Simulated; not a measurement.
Species: Sn XXXII. Configuration: [Ar] 3d1.

Calculated with a radial shooting solver on a logarithmic mesh with Libxc functionals: Dirac Kohn-Sham, PBE, spin-unpolarised, spherical densities, finite nucleus; open shells fill j = l - 1/2 first; Fermi nuclear charge, rms radius 4.6519 fm.

Energy parts (eV):
total: -149377.521
kinetic: 158265.051
electron-nucleus: -331377.318
Hartree: 26823.574
exchange-correlation: -3088.828

Orbitals (lengths in bohr, moments of r in powers of bohr):
orbital  occ.  eigenvalue (eV)      <r>  <1/r>      <r^4>
1s1/2       2        -30532.51  0.02906  53.08  3.407e-06
2s1/2       2        -5885.116   0.1240  12.42  0.0005639
2p1/2       2        -5609.105   0.1049  12.37  0.0003617
2p3/2       4        -5375.264   0.1101  11.53  0.0004226
3s1/2       2        -2118.906   0.3112  4.819    0.01793
3p1/2       2        -2015.623   0.2979  4.752    0.01612
3p3/2       4        -1962.056   0.3063  4.540    0.01787
3d3/2       1        -1802.285   0.2693  4.416    0.01194
3d5/2       0        -1790.014   0.2719  4.361    0.01232

The highest occupied level is 3d3/2 at -1802.3 eV. The density falls to 0.001 e/bohr^3 at r = 0.90 bohr. For comparison, the ionisation energy in NIST's Atomic Spectra Database is 1844 eV (theoretical). In exact Kohn-Sham theory the highest level is minus the ionisation energy, but local and semilocal functionals leave it too shallow, through self-interaction and a potential that decays too fast; potentials with the right tail come closer.

Beside tabulated values, note that spin-unpolarised runs miss the spin-polarisation part of the exchange energy of open shells.

The calculation behind this took 0.07 s on one thread (processor not recorded).
